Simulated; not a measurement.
`C[AsH]OP` from Hartree–Fock to CCSD(T)

```xyz
10

C     0.271    1.510    1.009
As    0.297   -0.441    1.093
O    -0.004   -0.699   -0.679
P    -1.120   -1.818   -1.142
H     0.751    1.908    1.907
H    -0.763    1.852    0.979
H     0.804    1.855    0.124
H     1.820   -0.539    0.969
H    -0.325   -2.556   -2.069
H    -1.731   -1.072   -2.192
```

The species carries charge 0 and has multiplicity 1. Correlated methods include outer-core shells of As, which these sets cover unevenly. Scalar relativity is left out up to krypton. The structure was optimised at the PBE0-D4/def2-TZVP level. It is one conformer, not always the lowest. Frozen core, restricted reference, the Gaussian-basis code of the program.

```
     basis      HF (Eh)  MP2 corr.  CCSD corr.       (T)  CCSD(T) total
  def2-SVP  -2690.67854   -0.68456           ?  -0.02040              ?
def2-TZVPP            ?   -0.84094           ?  -0.03466              ?
def2-QZVPP            ?   -1.16588           –         –              –
```

(1) Fill in the withheld values. (Best estimate.)

Answers

(1) The calculation gave: def2-SVP CCSD corr.: -0.72868; def2-SVP CCSD(T) total: -2691.42762; def2-TZVPP HF (Eh): -2691.22809; def2-TZVPP CCSD corr.: -0.87958; def2-TZVPP CCSD(T) total: -2692.14233; def2-QZVPP HF (Eh): -2691.29014.

Wall-clock times of runs on this molecule (10 atoms): PBE0-D4/def2-SVP single point, 1.2 s; PBE0-D4/def2-TZVPP single point, 3.2 s; PBE0-D4/def2-QZVPP single point, 9 s; MP2/def2-QZVPP single point, 22 s; PBE0-D4/def2-TZVP vibrational analysis, 2.3 min; CCSD(T)/def2-TZVPP single point, 2.7 min. They ran on 4 threads (processor not recorded). The program was a development build.
